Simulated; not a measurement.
The numbers below are computed, except where a source is named.
Ionisation ladder of americium, from Am88+ to Am94+. Each ion is in the ground configuration listed by NIST, and IE = E(next ion) - E(this ion), with E = 0 for the bare nucleus. Code: a radial shooting solver on a logarithmic mesh with Libxc functionals. Model: non-relativistic Kohn-Sham, LDA (Slater exchange, Perdew-Wang correlation), spin-unpolarised, spherical densities, point nucleus; relativity is left out, which matters for an element this heavy.

species  configuration  E (hartree)  IE, Delta-SCF (eV)  -e(HOMO) (eV)  HOMO  <r> HOMO (bohr)  IE, NIST (eV)    kind  error (eV)
Am88+     [He] 2s2 2p3  -14243.0467               27866          27652    2p           0.0544          28500  theory      -634.4
Am89+     [He] 2s2 2p2  -13219.0037               28293          28080    2p           0.0542          33700  theory     -5406.8
Am90+     [He] 2s2 2p1  -12179.2490               28718          28506    2p           0.0540          34300  theory     -5581.8
Am91+         [He] 2s2  -11123.8741               29310          29138    2s           0.0642          35100  theory     -5790.0
Am92+         [He] 2s1  -10046.7510               29636          29480    2s           0.0640          35549  theory     -5913.8
Am93+             [He]   -8957.6622              121212         120497    1s           0.0159         139770  theory    -18557.1
Am94+              1s1   -4503.1902              122538         121915    1s           0.0158         142154  theory    -19615.5

Reference values: NIST Atomic Spectra Database (exp. = measured, semi-emp. = semi-empirical, theory = theoretical value adopted there). Errors are taken from the NIST values before rounding. The ionisation energy per charge of the ion left behind rises most, in proportion, at Am93+ ([He]), from 318.66 to 1289.5 eV. Relativity is left out here, which matters for elements this heavy. Spin polarisation and multiplet splitting are left out, so open shells lie too high by an amount that depends on their filling.

Beside tabulated values, note that spin-unpolarised runs miss the spin-polarisation part of the exchange energy of open shells.

Cost: 7 timed runs behind this took 0.01 to 0.02 s of wall time each (median 0.02 s), on one thread (processor not recorded).
